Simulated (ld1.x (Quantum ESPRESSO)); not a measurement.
# Building the TM potential for berkelium (Bk) (PBE, scalar-relativistic).

Input for ld1.x (Quantum ESPRESSO) 7.5:

```
&input
   title='Bk', zed=97., rel=1, dft='PBE', iswitch=3,
   config='[Rn] 5f9 6d0 7s2 7p0',
   nld=4, rlderiv=3.85, eminld=-2.0, emaxld=5.0, deld=0.02
 /
 &inputp
   pseudotype=2, tm=.true., lloc=-1, rcloc=3.55,
   nlcc=.false.,
   file_pseudopw='Bk.UPF', file_wfcaegen='ae.wfc', file_wfcncgen='nc.wfc', file_beta='beta', file_chi='chi'
 /
4
7S  1  0   2.00   0.00  3.05  3.05  0.0
7P  2  1   0.00   0.00  3.55  3.55  0.0
6D  3  2   0.00   0.00  2.75  2.75  0.0
5F  4  3   9.00   0.00  1.15  1.15  0.0
 &test
   configts(1)='5f9 6d0 7s2 7p0'
 /
```

Command:

```bash
ld1.x < Bk.in > Bk.out
```

Output (shortened: banner, matrices, multipoles, cross overlaps and the repeated all-electron block are left out):

```
Program LD1 v.7.5
     --------------------------- All-electron run ----------------------------

     Bk
     scalar relativistic calculation

     atomic number is 97.00
     dft =PBE   lsd =0 sic =0 latt =0  beta=0.20 tr2=1.0E-14
     Exchange-correlation= PBE
                           (   1   4   3   4   0   0   0)
     mesh =1295 r(mesh) =  99.51307 a.u. xmin = -7.00 dx = 0.01250
     1 Ry =  13.60569312 eV, c = 137.03599908

     n l     nl                  e(Ry)          e(Ha)          e(eV)
     1 0     1S 1( 2.00)     -9729.1672     -4864.5836   -132372.0630
     2 0     2S 1( 2.00)     -1856.8187      -928.4093    -25263.3051
     2 1     2P 1( 6.00)     -1509.5824      -754.7912    -20538.9146
     3 0     3S 1( 2.00)      -476.6300      -238.3150     -6484.8816
     3 1     3P 1( 6.00)      -381.5429      -190.7715     -5191.1561
     4 0     4S 1( 2.00)      -125.1025       -62.5513     -1702.1063
     4 1     4P 1( 6.00)       -94.1470       -47.0735     -1280.9357
     3 2     3D 1(10.00)      -306.3094      -153.1547     -4167.5518
     5 0     5S 1( 2.00)       -28.3484       -14.1742      -385.6994
     5 1     5P 1( 6.00)       -18.5469        -9.2734      -252.3429
     4 2     4D 1(10.00)       -65.5158       -32.7579      -891.3883
     6 0     6S 1( 2.00)        -4.0024        -2.0012       -54.4557
     5 2     5D 1(10.00)        -8.9213        -4.4607      -121.3809
     4 3     4F 1(14.00)       -36.0135       -18.0068      -489.9888
     6 1     6P 1( 6.00)        -1.7445        -0.8722       -23.7346
     5 3     5F 1( 9.00)        -0.2629        -0.1314        -3.5764
     6 2     6D 1( 0.00)        -0.0659        -0.0329        -0.8965
     7 0     7S 1( 2.00)        -0.2894        -0.1447        -3.9375
     7 1     7P 1( 0.00)        -0.0656        -0.0328        -0.8920

     final scf error:  7.2E-15 reached in  39 iterations

     Etot =  -64154.897339 Ry,  -32077.448670 Ha, -872871.845537 eV

     Ekin =   77495.309625 Ry,   38747.654812 Ha, 1054377.401225 eV
     Encl = -164298.351749 Ry,  -82149.175874 Ha,-2235392.954507 eV
     Eh   =   23688.564630 Ry,   11844.282315 Ha,  322299.340879 eV
     Exc  =   -1040.419845 Ry,    -520.209923 Ha,  -14155.633133 eV

     normalization and overlap integrals

     s(1S/1S) =  1.000000  <r> =   0.0126  <r2> =    0.0002  r(max) =   0.0074
     s(2S/2S) =  1.000000  <r> =   0.0528  <r2> =    0.0033  r(max) =   0.0445
     s(2P/2P) =  1.000000  <r> =   0.0500  <r2> =    0.0031  r(max) =   0.0388
     s(3S/3S) =  1.000000  <r> =   0.1363  <r2> =    0.0213  r(max) =   0.1256
     s(3P/3P) =  1.000000  <r> =   0.1419  <r2> =    0.0234  r(max) =   0.1304
     s(4S/4S) =  1.000000  <r> =   0.2935  <r2> =    0.0972  r(max) =   0.2795
     s(4P/4P) =  1.000000  <r> =   0.3188  <r2> =    0.1153  r(max) =   0.3013
     s(3D/3D) =  1.000000  <r> =   0.1295  <r2> =    0.0196  r(max) =   0.1068
     s(5S/5S) =  1.000000  <r> =   0.6007  <r2> =    0.4032  r(max) =   0.5771
     s(5P/5P) =  1.000000  <r> =   0.6797  <r2> =    0.5184  r(max) =   0.6378
     s(4D/4D) =  1.000000  <r> =   0.3298  <r2> =    0.1250  r(max) =   0.3051
     s(6S/6S) =  1.000000  <r> =   1.3278  <r2> =    1.9721  r(max) =   1.2066
     s(5D/5D) =  1.000000  <r> =   0.7893  <r2> =    0.7074  r(max) =   0.7138
     s(4F/4F) =  1.000000  <r> =   0.3214  <r2> =    0.1203  r(max) =   0.2626
     s(6P/6P) =  1.000000  <r> =   1.6866  <r2> =    3.2171  r(max) =   1.4737
     s(5F/5F) =  1.000000  <r> =   1.2498  <r2> =    1.9943  r(max) =   0.8939
     s(6D/6D) =  1.000000  <r> =   3.8943  <r2> =   19.4503  r(max) =   2.4298
     s(7S/7S) =  1.000000  <r> =   3.9847  <r2> =   18.0944  r(max) =   3.3211
     s(7P/7P) =  1.000000  <r> =   6.4087  <r2> =   47.6464  r(max) =   5.1438

     ------------------------ End of All-electron run ------------------------

     --------------------- Generating NC pseudopotential ---------------------

      Generating local potential from pseudized AE potential:
      Matching radius rcloc =   3.5500

      Local pseudo, rcloc= 3.580 Estimated cut-off energy=     1.88 Ry

      Wfc   7S  rcut= 3.081  Using Troullier-Martins method

      Wfc   7P  rcut= 3.580  Using Troullier-Martins method

      Wfc   6D  rcut= 2.719  Using Troullier-Martins method

      Wfc   5F  rcut= 1.162  Using Troullier-Martins method

     ------------------- End of pseudopotential generation -------------------

     Computing logarithmic derivative in   3.83457
     Computing logarithmic derivative in   3.83457
     Computing the partial wave expansion
     R is outside the sphere for l=    0 j= 0.00
     R is outside the sphere for l=    1 j= 0.00
     R is outside the sphere for l=    2 j= 0.00
     R is outside the sphere for l=    3 j= 0.00

     ---------------------- Testing the pseudopotential ----------------------

     Bk
     scalar relativistic calculation

     atomic number is 97.00   valence charge is 11.00
     dft =PBE   lsd =0 sic =0 latt =0  beta=0.20 tr2=1.0E-14
     mesh =1295 r(mesh) =  99.51307 xmin = -7.00 dx = 0.01250

     n l     nl             e AE (Ry)        e PS (Ry)    De AE-PS (Ry)
     4 3     5F   1( 9.00)       -0.26286       -0.26277       -0.00009
     3 2     6D   1( 0.00)       -0.06589       -0.06589       -0.00000
     1 0     7S   1( 2.00)       -0.28940       -0.28940        0.00000
     2 1     7P   1( 0.00)       -0.06556       -0.06556       -0.00000

     eps = 3.5E-15  iter = 11

     Etot =  -64154.897339 Ry,  -32077.448670 Ha, -872871.845537 eV
     Etotps =   -70.096000 Ry,     -35.048000 Ha,    -953.704664 eV

     Ekin =     139.578656 Ry,      69.789328 Ha,    1899.064359 eV
     Encl =    -146.762145 Ry,     -73.381073 Ha,   -1996.800708 eV
     Ehrt =      70.596057 Ry,      35.298028 Ha,     960.508284 eV
     Ecxc =     -11.644852 Ry,      -5.822426 Ha,    -158.436286 eV
     Epseu=    -121.863715 Ry,     -60.931858 Ha,   -1658.040314 eV

     ---------------------- End of pseudopotential test ----------------------
```

Generation and configuration tests took about 4.7 s on one core of a shared server CPU.

Transferability test of the new file with ld1.x, input:

```
&input
   title='Bk', zed=97., rel=1, dft='PBE', iswitch=2,
   config='[Rn] 5f9 6d0 7s2 7p0'
 /
 &test
   file_pseudo='Bk.UPF', nconf=8,
   configts(1)='5f9 6d0 7s2 7p0',
   configts(2)='5f9 6d0 7s1 7p0',
   configts(3)='5f9 6d0 7s0 7p0',
   configts(4)='5f8 6d0 7s0 7p0',
   configts(5)='5f9 6d1 7s0 7p0',
   configts(6)='5f10 6d0 7s0 7p0',
   configts(7)='5f8 6d1 7s2 7p0',
   configts(8)='5f9 6d1 7s1 7p0'
 /
```

```bash
ld1.x < Bk.test.in > Bk.test.out
```

Pseudopotential blocks of its output, shortened (energy terms left out; the distinct warnings before each block abridged to one line each):

```
     ---------------------- Testing the pseudopotential ----------------------

     n l     nl             e AE (Ry)        e PS (Ry)    De AE-PS (Ry)
     4 3     5F   1( 9.00)       -0.26286       -0.26277       -0.00009
     3 2     6D   1( 0.00)       -0.06589       -0.06589       -0.00000
     1 0     7S   1( 2.00)       -0.28940       -0.28940        0.00000
     2 1     7P   1( 0.00)       -0.06556       -0.06556       -0.00000

     eps = 7.4E-15  iter = 18

     Etot =  -64154.897340 Ry,  -32077.448670 Ha, -872871.845541 eV
     Etotps =   -70.096000 Ry,     -35.048000 Ha,    -953.704665 eV

     ---------------------- End of pseudopotential test ----------------------

          ---------------------- Testing the pseudopotential ----------------------

     n l     nl             e AE (Ry)        e PS (Ry)    De AE-PS (Ry)
     4 3     5F   1( 9.00)       -0.74165       -0.73800       -0.00365
     3 2     6D   1( 0.00)       -0.48099       -0.47588       -0.00511  !
     1 0     7S   1( 1.00)       -0.67954       -0.67260       -0.00694  !
     2 1     7P   1( 0.00)       -0.37547       -0.37266       -0.00281

     eps = 1.9E-15  iter = 30

     Etot =  -64154.417827 Ry,  -32077.208914 Ha, -872865.321440 eV
     Etotps =   -69.618399 Ry,     -34.809199 Ha,    -947.206567 eV
     dEtot_ae =       0.479513 Ry
     dEtot_ps =       0.477601 Ry,   Delta E=       0.001911 Ry

     ---------------------- End of pseudopotential test ----------------------

          ---------------------- Testing the pseudopotential ----------------------

     n l     nl             e AE (Ry)        e PS (Ry)    De AE-PS (Ry)
     4 3     5F   1( 9.00)       -1.29426       -1.28642       -0.00784  !
     3 2     6D   1( 0.00)       -0.96609       -0.94534       -0.02075  !
     1 0     7S   1( 0.00)       -1.11628       -1.08811       -0.02816  !
     2 1     7P   1( 0.00)       -0.72619       -0.71637       -0.00982  !

     eps = 3.9E-15  iter =  7

     Etot =  -64153.522672 Ry,  -32076.761336 Ha, -872853.142238 eV
     Etotps =   -68.739843 Ry,     -34.369921 Ha,    -935.253208 eV
     dEtot_ae =       1.374667 Ry
     dEtot_ps =       1.356157 Ry,   Delta E=       0.018510 Ry

     ---------------------- End of pseudopotential test ----------------------

          Warning: n=2, l=1 expected 0 nodes, found 1
     Warning: n=4, l=3 expected 0 nodes, found 1
     ---------------------- Testing the pseudopotential ----------------------

     n l     nl             e AE (Ry)        e PS (Ry)    De AE-PS (Ry)
     4 3     5F   1( 8.00)       -2.33735       -2.47097        0.13362  !
     3 2     6D   1( 0.00)       -1.70854       -1.71501        0.00647  !
     1 0     7S   1( 0.00)       -1.73508       -1.73797        0.00288
     2 1     7P   1( 0.00)       -1.23174       -1.38207        0.15034  !

     eps = 2.6E-15  iter =  9

     Etot =  -64151.714468 Ry,  -32075.857234 Ha, -872828.540367 eV
     Etotps =   -66.876193 Ry,     -33.438097 Ha,    -909.896964 eV
     dEtot_ae =       3.182872 Ry
     dEtot_ps =       3.219807 Ry,   Delta E=      -0.036935 Ry

     ---------------------- End of pseudopotential test ----------------------

          ---------------------- Testing the pseudopotential ----------------------

     n l     nl             e AE (Ry)        e PS (Ry)    De AE-PS (Ry)
     4 3     5F   1( 9.00)       -0.66946       -0.65300       -0.01646  !
     3 2     6D   1( 1.00)       -0.43679       -0.42897       -0.00782  !
     1 0     7S   1( 0.00)       -0.64534       -0.63315       -0.01219  !
     2 1     7P   1( 0.00)       -0.35594       -0.34897       -0.00696  !

     eps = 3.3E-15  iter = 10

     Etot =  -64154.214354 Ry,  -32077.107177 Ha, -872862.553050 eV
     Etotps =   -69.417926 Ry,     -34.708963 Ha,    -944.479002 eV
     dEtot_ae =       0.682985 Ry
     dEtot_ps =       0.678074 Ry,   Delta E=       0.004912 Ry

     ---------------------- End of pseudopotential test ----------------------

          ---------------------- Testing the pseudopotential ----------------------

     n l     nl             e AE (Ry)        e PS (Ry)    De AE-PS (Ry)
     4 3     5F   1(10.00)       -0.41585       -0.35323       -0.06261  !
     3 2     6D   1( 0.00)       -0.35213       -0.33966       -0.01247  !
     1 0     7S   1( 0.00)       -0.58284       -0.57209       -0.01075  !
     2 1     7P   1( 0.00)       -0.31566       -0.31460       -0.00106

     eps = 1.3E-15  iter = 12

     Etot =  -64154.362418 Ry,  -32077.181209 Ha, -872864.567560 eV
     Etotps =   -69.530629 Ry,     -34.765315 Ha,    -946.012401 eV
     dEtot_ae =       0.534922 Ry
     dEtot_ps =       0.565371 Ry,   Delta E=      -0.030449 Ry

     ---------------------- End of pseudopotential test ----------------------

          ---------------------- Testing the pseudopotential ----------------------

     n l     nl             e AE (Ry)        e PS (Ry)    De AE-PS (Ry)
     4 3     5F   1( 8.00)       -0.55669       -0.63571        0.07902  !
     3 2     6D   1( 1.00)       -0.14029       -0.14874        0.00845  !
     1 0     7S   1( 2.00)       -0.33862       -0.33631       -0.00231
     2 1     7P   1( 0.00)       -0.08141       -0.07676       -0.00465

     eps = 6.8E-15  iter = 23

     Etot =  -64154.587481 Ry,  -32077.293740 Ha, -872867.629697 eV
     Etotps =   -69.754755 Ry,     -34.877378 Ha,    -949.061795 eV
     dEtot_ae =       0.309859 Ry
     dEtot_ps =       0.341245 Ry,   Delta E=      -0.031386 Ry

     ---------------------- End of pseudopotential test ----------------------

          ---------------------- Testing the pseudopotential ----------------------

     n l     nl             e AE (Ry)        e PS (Ry)    De AE-PS (Ry)
     4 3     5F   1( 9.00)       -0.24623       -0.23892       -0.00731  !
     3 2     6D   1( 1.00)       -0.06440       -0.06436       -0.00003
     1 0     7S   1( 1.00)       -0.28869       -0.28763       -0.00106
     2 1     7P   1( 0.00)       -0.07321       -0.07326        0.00005

     eps = 8.5E-15  iter = 27

     Etot =  -64154.673598 Ry,  -32077.336799 Ha, -872868.801384 eV
     Etotps =   -69.872502 Ry,     -34.936251 Ha,    -950.663813 eV
     dEtot_ae =       0.223741 Ry
     dEtot_ps =       0.223498 Ry,   Delta E=       0.000243 Ry

     ---------------------- End of pseudopotential test ----------------------
```
